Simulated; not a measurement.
Values are calculated unless marked as measured or tabulated.
Cm+, configuration [Rn] 5f7 7s2.

Level of theory: non-relativistic Kohn-Sham, r2SCAN, spin-polarised, spherical densities, point nucleus; open shells are filled with parallel spins first (spin-orbit coupling, left out, can overturn this in heavy ions); meta-GGA in the generalised Kohn-Sham scheme; relativity is left out, which matters for an element this heavy (a radial shooting solver on a logarithmic mesh with Libxc functionals).

Energy parts (eV):
| part | energy |
|---|---|
| total | -772735.77 |
| kinetic | 772587.70 |
| electron-nucleus | -1832163.70 |
| Hartree | 299555.73 |
| exchange-correlation | -12715.50 |

Orbitals (lengths in bohr, moments of r in powers of bohr; <r^-3> diverges for s and p1/2):
1s up: occ. 1; eigenvalue (eV) -109861.1; <r^2> 0.0003313; <r> 0.01575
1s down: occ. 1; eigenvalue (eV) -109861.1; <r^2> 0.0003313; <r> 0.01575
2s up: occ. 1; eigenvalue (eV) -19262.22; <r^2> 0.005070; <r> 0.06580
2s down: occ. 1; eigenvalue (eV) -19262.18; <r^2> 0.005070; <r> 0.06580
2p up: occ. 3; eigenvalue (eV) -18656.98; <r^-3> 32130; <r^2> 0.003720; <r> 0.05547
2p down: occ. 3; eigenvalue (eV) -18656.96; <r^-3> 32130; <r^2> 0.003720; <r> 0.05547
3s up: occ. 1; eigenvalue (eV) -4941.934; <r^2> 0.03033; <r> 0.1632
3s down: occ. 1; eigenvalue (eV) -4940.114; <r^2> 0.03033; <r> 0.1632
3p up: occ. 3; eigenvalue (eV) -4643.822; <r^-3> 7355; <r^2> 0.02763; <r> 0.1547
3p down: occ. 3; eigenvalue (eV) -4642.187; <r^-3> 7357; <r^2> 0.02762; <r> 0.1546
3d up: occ. 5; eigenvalue (eV) -4087.504; <r^-3> 1342; <r^2> 0.02083; <r> 0.1338
3d down: occ. 5; eigenvalue (eV) -4086.369; <r^-3> 1342; <r^2> 0.02083; <r> 0.1338
4s up: occ. 1; eigenvalue (eV) -1289.102; <r^2> 0.1339; <r> 0.3451
4s down: occ. 1; eigenvalue (eV) -1288.866; <r^2> 0.1339; <r> 0.3451
4p up: occ. 3; eigenvalue (eV) -1148.667; <r^-3> 1944; <r^2> 0.1339; <r> 0.3439
4p down: occ. 3; eigenvalue (eV) -1148.342; <r^-3> 1943; <r^2> 0.1339; <r> 0.3439
4d up: occ. 5; eigenvalue (eV) -886.8162; <r^-3> 327.4; <r^2> 0.1317; <r> 0.3388
4d down: occ. 5; eigenvalue (eV) -886.2469; <r^-3> 327.1; <r^2> 0.1316; <r> 0.3388
4f up: occ. 7; eigenvalue (eV) -523.8175; <r^-3> 86.15; <r^2> 0.1209; <r> 0.3226
4f down: occ. 7; eigenvalue (eV) -522.6097; <r^-3> 86.09; <r^2> 0.1208; <r> 0.3225
5s up: occ. 1; eigenvalue (eV) -294.6115; <r^2> 0.5578; <r> 0.7073
5s down: occ. 1; eigenvalue (eV) -289.1207; <r^2> 0.5531; <r> 0.7042
5p up: occ. 3; eigenvalue (eV) -238.6241; <r^-3> 470.5; <r^2> 0.6041; <r> 0.7345
5p down: occ. 3; eigenvalue (eV) -232.8194; <r^-3> 478.3; <r^2> 0.5989; <r> 0.7311
5d up: occ. 5; eigenvalue (eV) -139.9471; <r^-3> 67.26; <r^2> 0.7380; <r> 0.8072
5d down: occ. 5; eigenvalue (eV) -133.6063; <r^-3> 68.44; <r^2> 0.7337; <r> 0.8042
5f up: occ. 7; eigenvalue (eV) -25.7856; <r^-3> 10.06; <r^2> 1.437; <r> 1.098
6s up: occ. 1; eigenvalue (eV) -50.4629; <r^2> 2.709; <r> 1.559
6s down: occ. 1; eigenvalue (eV) -47.1181; <r^2> 2.867; <r> 1.604
6p up: occ. 3; eigenvalue (eV) -34.2316; <r^-3> 78.48; <r^2> 3.378; <r> 1.735
6p down: occ. 3; eigenvalue (eV) -31.7193; <r^-3> 69.68; <r^2> 3.604; <r> 1.792
7s up: occ. 1; eigenvalue (eV) -9.3713; <r^2> 17.56; <r> 3.978
7s down: occ. 1; eigenvalue (eV) -8.9248; <r^2> 19.00; <r> 4.139

The highest occupied level is 7s down at -8.925 eV. The density falls to 0.001 e/bohr^3 at r = 5.22 bohr. Summed over all electrons, <r^2> = 89.77 bohr^2, which gives a Langevin (diamagnetic) susceptibility term of -71.1 x 10^-6 cm^3/mol. The spin density at the nucleus is 2.115 e/bohr^3 (1s 0.007, 2s -0.397, 3s -2.124, 4s 1.529, 5s -7.914, 6s 9.802, 7s 1.213).

Empty levels of this run are not shown, since the potential may be unsettled where no density lies.

Timing: the calculation behind this took 0.74 s on one thread (processor not recorded).
